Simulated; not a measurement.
Species: Pu IV. Configuration: [Rn] 5f5 (the NIST ground configuration).

Method: Dirac Kohn-Sham, PBE, spin-unpolarised, spherical densities, point nucleus; open shells fill j = l - 1/2 first; computed with a radial shooting solver on a logarithmic mesh with Libxc functionals.

Energy parts (Ry):
part                        energy
total                  -59381.3675
kinetic                 73799.1193
electron-nucleus      -154089.5448
Hartree                 21904.4529
exchange-correlation     -995.3949

Orbitals (lengths in bohr, moments of r in powers of bohr; r(max) is where P^2 peaks; r(90%) holds 90 % of the orbital's charge):
[
 {"orbital": "1s1/2", "occ.": "2", "eigenvalue (Ry)": "-8976.369", "r(max)": "0.007793", "<r^2>": "0.0002456", "r(90%)": "0.0245", "<r^4>": "1.739e-07", "small-component weight": "1.34e-01"},
 {"orbital": "2s1/2", "occ.": "2", "eigenvalue (Ry)": "-1691.574", "r(max)": "0.04692", "<r^2>": "0.003608", "r(90%)": "0.0866", "<r^4>": "0.00002336", "small-component weight": "3.18e-02"},
 {"orbital": "2p1/2", "occ.": "2", "eigenvalue (Ry)": "-1631.726", "r(max)": "0.03330", "<r^2>": "0.002476", "r(90%)": "0.0749", "<r^4>": "0.00001330", "small-component weight": "3.19e-02"},
 {"orbital": "2p3/2", "occ.": "4", "eigenvalue (Ry)": "-1318.251", "r(max)": "0.04251", "<r^2>": "0.003640", "r(90%)": "0.0889", "<r^4>": "0.00002606", "small-component weight": "2.67e-02"},
 {"orbital": "3s1/2", "occ.": "2", "eigenvalue (Ry)": "-431.3162", "r(max)": "0.1326", "<r^2>": "0.02336", "r(90%)": "0.210", "<r^4>": "0.0008303", "small-component weight": "1.09e-02"},
 {"orbital": "3p1/2", "occ.": "2", "eigenvalue (Ry)": "-404.2278", "r(max)": "0.1226", "<r^2>": "0.02096", "r(90%)": "0.202", "<r^4>": "0.0007025", "small-component weight": "1.09e-02"},
 {"orbital": "3p3/2", "occ.": "4", "eigenvalue (Ry)": "-331.5813", "r(max)": "0.1409", "<r^2>": "0.02706", "r(90%)": "0.229", "<r^4>": "0.001146", "small-component weight": "9.36e-03"},
 {"orbital": "3d3/2", "occ.": "4", "eigenvalue (Ry)": "-289.2857", "r(max)": "0.1082", "<r^2>": "0.02024", "r(90%)": "0.204", "<r^4>": "0.0007213", "small-component weight": "9.26e-03"},
 {"orbital": "3d5/2", "occ.": "6", "eigenvalue (Ry)": "-274.7385", "r(max)": "0.1130", "<r^2>": "0.02186", "r(90%)": "0.211", "<r^4>": "0.0008287", "small-component weight": "8.88e-03"},
 {"orbital": "4s1/2", "occ.": "2", "eigenvalue (Ry)": "-112.6558", "r(max)": "0.2949", "<r^2>": "0.1079", "r(90%)": "0.442", "<r^4>": "0.01667", "small-component weight": "4.00e-03"},
 {"orbital": "4p1/2", "occ.": "2", "eigenvalue (Ry)": "-100.3945", "r(max)": "0.2907", "<r^2>": "0.1074", "r(90%)": "0.445", "<r^4>": "0.01691", "small-component weight": "3.90e-03"},
 {"orbital": "4p3/2", "occ.": "4", "eigenvalue (Ry)": "-81.24800", "r(max)": "0.3258", "<r^2>": "0.1344", "r(90%)": "0.497", "<r^4>": "0.02630", "small-component weight": "3.31e-03"},
 {"orbital": "4d3/2", "occ.": "4", "eigenvalue (Ry)": "-61.90683", "r(max)": "0.3132", "<r^2>": "0.1330", "r(90%)": "0.503", "<r^4>": "0.02726", "small-component weight": "3.10e-03"},
 {"orbital": "4d5/2", "occ.": "6", "eigenvalue (Ry)": "-58.41299", "r(max)": "0.3232", "<r^2>": "0.1415", "r(90%)": "0.518", "<r^4>": "0.03075", "small-component weight": "2.96e-03"},
 {"orbital": "4f5/2", "occ.": "6", "eigenvalue (Ry)": "-32.97011", "r(max)": "0.2735", "<r^2>": "0.1335", "r(90%)": "0.523", "<r^4>": "0.03159", "small-component weight": "2.62e-03"},
 {"orbital": "4f7/2", "occ.": "8", "eigenvalue (Ry)": "-32.04262", "r(max)": "0.2779", "<r^2>": "0.1376", "r(90%)": "0.530", "<r^4>": "0.03348", "small-component weight": "2.56e-03"},
 {"orbital": "5s1/2", "occ.": "2", "eigenvalue (Ry)": "-26.66604", "r(max)": "0.6093", "<r^2>": "0.4575", "r(90%)": "0.903", "<r^4>": "0.2932", "small-component weight": "1.31e-03"},
 {"orbital": "5p1/2", "occ.": "2", "eigenvalue (Ry)": "-21.83619", "r(max)": "0.6258", "<r^2>": "0.4951", "r(90%)": "0.944", "<r^4>": "0.3494", "small-component weight": "1.22e-03"},
 {"orbital": "5p3/2", "occ.": "4", "eigenvalue (Ry)": "-17.18714", "r(max)": "0.6980", "<r^2>": "0.6201", "r(90%)": "1.06", "<r^4>": "0.5489", "small-component weight": "1.01e-03"},
 {"orbital": "5d3/2", "occ.": "4", "eigenvalue (Ry)": "-10.14628", "r(max)": "0.7500", "<r^2>": "0.7768", "r(90%)": "1.20", "<r^4>": "0.9098", "small-component weight": "8.10e-04"},
 {"orbital": "5d5/2", "occ.": "6", "eigenvalue (Ry)": "-9.45414", "r(max)": "0.7734", "<r^2>": "0.8300", "r(90%)": "1.24", "<r^4>": "1.041", "small-component weight": "7.65e-04"},
 {"orbital": "5f5/2", "occ.": "5", "eigenvalue (Ry)": "-2.09138", "r(max)": "0.9740", "<r^2>": "2.001", "r(90%)": "2.05", "<r^4>": "8.067", "small-component weight": "3.65e-04"},
 {"orbital": "5f7/2", "occ.": "0", "eigenvalue (Ry)": "-2.00860", "r(max)": "0.9932", "<r^2>": "2.110", "r(90%)": "2.11", "<r^4>": "9.030", "small-component weight": "3.49e-04"},
 {"orbital": "6s1/2", "occ.": "2", "eigenvalue (Ry)": "-5.49591", "r(max)": "1.290", "<r^2>": "2.197", "r(90%)": "1.99", "<r^4>": "6.879", "small-component weight": "3.23e-04"},
 {"orbital": "6p1/2", "occ.": "2", "eigenvalue (Ry)": "-4.07730", "r(max)": "1.404", "<r^2>": "2.719", "r(90%)": "2.23", "<r^4>": "10.81", "small-component weight": "2.60e-04"},
 {"orbital": "6p3/2", "occ.": "4", "eigenvalue (Ry)": "-3.29944", "r(max)": "1.596", "<r^2>": "3.545", "r(90%)": "2.55", "<r^4>": "18.39", "small-component weight": "2.00e-04"}
]

The highest occupied level is 5f5/2 at -28.455 eV. The density falls to 0.001 e/bohr^3 at r = 3.53 bohr.

Cost: the run behind this took 0.16 s of wall time on one thread (processor not recorded).
